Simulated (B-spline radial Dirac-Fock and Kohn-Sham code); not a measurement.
# Magnetic form factor of the 4f shell of Rn²⁹⁺

System: the Rn²⁹⁺ ion, configuration [Kr] 4d10 4f11.

Calculated with a radial finite-basis atomic code, using Dirac-Fock orbitals of the configuration average with a finite nucleus. ⟨j_K⟩ is the integral of the 4f radial density with the spherical Bessel function j_K(4πsr), s = sin θ/λ.

Hund's rules give S = 3/2, L = 6, J = 15/2 for 4f11, so g = 1.200, and the dipole approximation is F = ⟨j0⟩ + C₂⟨j2⟩ with C₂ = (2 − g)/g = 0.667.

```csv
s (Å⁻¹),⟨j0⟩,⟨j2⟩,⟨j4⟩,⟨j6⟩,F (dipole)
0,1.0000,0.0000,0.0000,0.0000,1.0000
0.06,0.9958,0.0017,0.0000,0.0000,0.9969
0.07,0.9942,0.0023,0.0000,0.0000,0.9958
0.08,0.9925,0.0030,0.0000,0.0000,0.9945
0.1,0.9883,0.0047,0.0000,0.0000,0.9914
0.12,0.9832,0.0067,0.0000,0.0000,0.9876
0.15,0.9738,0.0104,0.0000,0.0000,0.9808
0.18,0.9625,0.0149,0.0001,0.0000,0.9724
0.22,0.9446,0.0219,0.0002,0.0000,0.9592
0.27,0.9177,0.0323,0.0004,0.0000,0.9392
0.33,0.8796,0.0469,0.0010,0.0000,0.9108
0.41,0.8203,0.0689,0.0022,0.0000,0.8662
0.5,0.7447,0.0958,0.0045,0.0001,0.8085
0.6,0.6538,0.1262,0.0086,0.0004,0.7379
0.74,0.5229,0.1655,0.0173,0.0012,0.6332
0.9,0.3805,0.2001,0.0312,0.0031,0.5140
1.1,0.2295,0.2229,0.0525,0.0077,0.3781
1.34,0.0988,0.2208,0.0787,0.0169,0.2460
```

Radial moments of the shell: ⟨r²⟩ = 0.1599, ⟨r⁴⟩ = 0.04282, ⟨r⁶⟩ = 0.01741 in powers of bohr.
